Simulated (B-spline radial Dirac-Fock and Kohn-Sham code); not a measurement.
X-ray scattering factor of Bh³⁰⁺

System: Bh³⁰⁺, [Xe] 4f14 5d9 (predicted ground configuration).

The computed values come from a B-spline atomic structure program: Dirac-Fock orbitals of the configuration average with a finite nucleus. f₀ is the Fourier transform of the spherical electron density, S the Waller-Hartree incoherent function, and s = sin θ/λ.

| s (Å⁻¹) | f₀ | S |
| --- | --- | --- |
| 0 | 77.000 | 0.000 |
| 0.05 | 76.835 | 0.134 |
| 0.1 | 76.345 | 0.528 |
| 0.15 | 75.541 | 1.164 |
| 0.2 | 74.442 | 2.013 |
| 0.25 | 73.074 | 3.039 |
| 0.3 | 71.467 | 4.204 |
| 0.35 | 69.657 | 5.468 |
| 0.4 | 67.681 | 6.796 |
| 0.45 | 65.577 | 8.158 |
| 0.5 | 63.384 | 9.530 |
| 0.6 | 58.872 | 12.247 |
| 0.7 | 54.403 | 14.885 |
| 0.8 | 50.169 | 17.436 |
| 0.9 | 46.290 | 19.912 |
| 1 | 42.818 | 22.310 |
| 1.1 | 39.753 | 24.616 |
| 1.2 | 37.055 | 26.807 |
| 1.4 | 32.541 | 30.773 |
| 1.6 | 28.837 | 34.167 |
| 1.8 | 25.655 | 37.089 |
| 2 | 22.880 | 39.680 |
| 2.5 | 17.660 | 45.321 |
| 3 | 14.614 | 50.185 |
| 3.5 | 12.799 | 54.314 |
| 4 | 11.379 | 57.639 |
| 5 | 8.763 | 62.287 |
| 6 | 6.754 | 65.387 |

f₀ starts at the number of electrons, 77, and has fallen to half at s ≈ 1.15 Å⁻¹. The sum of ⟨r²⟩ over the electrons is 8.963 bohr².
